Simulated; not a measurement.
## One elementary step

Start structure (C₂H₇BClN, singlet), relaxed at PBE0-D4/def2-TZVP:

```
atom    x (Å)    y (Å)    z (Å)
  B1   0.6574   0.1483  -0.1215
  C2   1.1195   1.6150  -0.4151
  N3  -0.6674  -0.1870   0.1283
  C4  -1.2486  -1.4773   0.4134
  H5  -1.3324   0.5703   0.1122
 Cl6   1.8930  -1.1436  -0.1081
  H7   1.8647   1.9363   0.3185
  H8   0.2977   2.3357  -0.4024
  H9   1.6088   1.6745  -1.3917
 H10  -0.4669  -2.2345   0.4069
 H11  -1.9968  -1.7497  -0.3368
 H12  -1.7288  -1.4879   1.3963
```

The step: C₂H₇BClN ([CH3][NH][B]([CH3])[Cl]) → CH₃BClN ([CH3][N][B][Cl]) + CH₄; bonds formed: C2–H5; bonds broken: B1–C2, N3–H5. Program: an electronic-structure code. Basis: def2-TZVPP and def2-QZVPP. Cores are frozen in the correlated methods. Extrapolation: Hartree–Fock as exp(−7.88 √X), correlation as X^−2.97. Energies below are by CCSD(T) at an estimated basis limit (MP2 extrapolated from triple and quadruple zeta, plus CCSD(T) − MP2 in triple zeta).

**Question.** What are the electronic barrier and the energy of the step, from the start structure to the end structure? (An estimate is asked for; the value comes from the calculation.)

**Answer.** Computed: Barrier 3.639 eV; step energy 1.690 eV (uphill); reverse barrier, their difference, 1.949 eV. Barrier and step energy count from the start structure, the reverse barrier from the end structure.

The saddle point: One imaginary mode of 972i cm⁻¹.
```json
{"pair": "C2–H5", "start (Å)": "2.72", "saddle (Å)": "1.26", "end (Å)": "1.09"}
{"pair": "B1–C2", "start (Å)": "1.57", "saddle (Å)": "1.83", "end (Å)": "3.68"}
{"pair": "N3–H5", "start (Å)": "1.01", "saddle (Å)": "1.49", "end (Å)": "3.04"}
```

Zero-point energy (harmonic, PBE0-D4): ZPE is 2.669 eV at the start and 2.461 eV at the saddle, so the barrier goes from 3.639 to 3.430 eV.

First-order rate constant out of the start structure at 898 K by transition-state theory, with harmonic vibrational free energies alone and no tunnelling: ΔA‡ = 3.380 eV, so k = (kB T/h) exp(−ΔA‡/kB T) ≈ 10^-6 s⁻¹ (an order of magnitude at best: rotation, the number of equivalent paths and anharmonicity are left out).

T1 diagnostic: at most 0.013.

Labels in which every atom is bracketed show which atoms are joined, not bond orders.

For scale, one of the runs: CCSD(T)/def2-TZVPP, 264 basis functions, launched by `dft run in.yaml --threads 8 --pin off --events-out ev --progress --plain --max-ram 19148MiB`. The run took 45 s on 8 CPU threads of an Intel Xeon Platinum 8488C (shared host), with 6.6 GiB of host memory at its peak.
